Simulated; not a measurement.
The numbers below are computed, except where a source is named.
All-electron atom: Ag4+ in [Kr] 4d7 (the NIST ground configuration). Level of theory: non-relativistic Kohn-Sham, r2SCAN, spin-unpolarised, spherical densities, point nucleus; meta-GGA in the generalised Kohn-Sham scheme; relativity is left out, which matters for an element this heavy (a radial shooting solver on a logarithmic mesh with Libxc functionals).

Normalised radial functions P(r) = r R(r), r in bohr:

r,3d,4p,4d
0.002064,0.0000,0.0020,0.0000
0.002666,0.0001,0.0032,0.0000
0.003472,0.0001,0.0054,0.0000
0.004485,0.0002,0.0088,0.0001
0.005839,0.0005,0.0144,0.0002
0.007604,0.0011,0.0235,0.0004
0.009822,0.0023,0.0372,0.0008
0.01279,0.0048,0.0588,0.0018
0.01665,0.0100,0.0909,0.0037
0.02151,0.0201,0.1349,0.0075
0.02801,0.0402,0.1953,0.0149
0.03648,0.0784,0.2688,0.0291
0.04712,0.1450,0.3427,0.0537
0.06135,0.2619,0.3989,0.0967
0.07925,0.4414,0.3983,0.1620
0.1032,0.7078,0.2968,0.2567
0.1344,1.0461,0.0671,0.3709
0.1736,1.3905,-0.2460,0.4721
0.226,1.6609,-0.5395,0.5132
0.2943,1.7232,-0.6142,0.4236
0.3802,1.5179,-0.3448,0.1713
0.495,1.0905,0.2318,-0.2292
0.6446,0.6131,0.8416,-0.6576
0.8327,0.2677,1.1470,-0.9416
1.084,0.0805,1.0354,-0.9849
1.401,0.0165,0.6740,-0.8051
1.824,0.0019,0.3065,-0.5119
2.375,0.0001,0.0924,-0.2458
3.068,0.0000,0.0178,-0.0862
3.994,0.0000,0.0017,-0.0187

3d: eigenvalue -425.27 eV, 0 radial nodes, <r> = 0.345 bohr, 90 % of the charge inside 0.545 bohr. 4p: eigenvalue -114.07 eV, 2 radial nodes at r = 0.143, 0.450 bohr, <r> = 0.990 bohr, 90 % of the charge inside 1.45 bohr. 4d: eigenvalue -60.811 eV, 1 radial node at r = 0.429 bohr, <r> = 1.19 bohr, 90 % of the charge inside 1.81 bohr.

The calculation behind this took 0.08 s (wall time) on one thread (processor not recorded).
